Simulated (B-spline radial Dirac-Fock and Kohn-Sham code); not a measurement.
**Photoemission from Bh⁴⁺ at Al Kα (taken as 1486.9 eV), detector at θ = 54.7°, φ = 0°**

System: bohrium as Bh⁴⁺ in the configuration [Rn] 5f14 6d3 (predicted ground configuration). Calculated with an atomic code on a B-spline grid, using Dirac-Hartree-Slater photoionisation with a Latter tail; cross sections with all multipoles, angular parameters from the dipole term and its interference with E2. Thresholds are orbital energies of the model. For linearly polarised light dσ/dΩ = σ/(4π) [1 + β P₂(cos θ) + (δ + γ cos²θ) sin θ cos φ], with θ from the polarisation vector and φ the angle between the beam and the projection of the electron momentum on the plane normal to the polarisation. The dipole factor is 1 + βP₂ and the non-dipole term is the rest of the bracket. Open shells are filled statistically over j.

| subshell | threshold (eV) | σ (kb) | β | γ | δ | dipole factor | non-dipole term | dσ/dΩ (kb/sr) |
| --- | --- | --- | --- | --- | --- | --- | --- | --- |
| 4d3/2 | 1426.1 | 167 | -0.07 | 0.08 | -0.142 | 1.000 | -0.093 | 12.1 |
| 4d5/2 | 1329.1 | 288 | -0.03 | -0.11 | 0.206 | 1.000 | +0.139 | 26.1 |
| 4f5/2 | 880.7 | 642 | 0.57 | -0.09 | 0.001 | 1.001 | -0.025 | 49.9 |
| 4f7/2 | 852.5 | 823 | 0.63 | -0.10 | 0.005 | 1.001 | -0.024 | 64.0 |
| 5s | 665.2 | 11.7 | 0.71 | 0.69 | 0.015 | 1.001 | +0.199 | 1.11 |
| 5p1/2 | 571.2 | 7.59 | 0.41 | 0.75 | 0.020 | 1.000 | +0.220 | 0.737 |
| 5p3/2 | 413.3 | 46.7 | 0.81 | 0.38 | 0.028 | 1.001 | +0.127 | 4.19 |
| 5d3/2 | 274.8 | 52.1 | 0.63 | 0.23 | 0.021 | 1.001 | +0.079 | 4.48 |
| 5d5/2 | 251.7 | 80.1 | 1.12 | 0.21 | 0.009 | 1.001 | +0.063 | 6.79 |
| 5f5/2 | 91.39 | 75.8 | 0.99 | -0.02 | 0.021 | 1.001 | +0.010 | 6.10 |
| 5f7/2 | 86.99 | 95.8 | 1.02 | -0.03 | 0.024 | 1.001 | +0.012 | 7.72 |
| 6s | 147.8 | 3.13 | 0.91 | 0.72 | 0.008 | 1.001 | +0.204 | 0.300 |
| 6p1/2 | 115.9 | 1.93 | 0.74 | 0.89 | -0.020 | 1.001 | +0.227 | 0.189 |
| 6p3/2 | 85.74 | 9.06 | 0.96 | 0.38 | 0.008 | 1.001 | +0.110 | 0.801 |
| 6d3/2 | 48.93 | 1.91 | 0.76 | 0.20 | 0.005 | 1.001 | +0.059 | 0.161 |
| 6d5/2 | 46.27 | 2.81 | 1.22 | 0.16 | 0.000 | 1.001 | +0.044 | 0.234 |
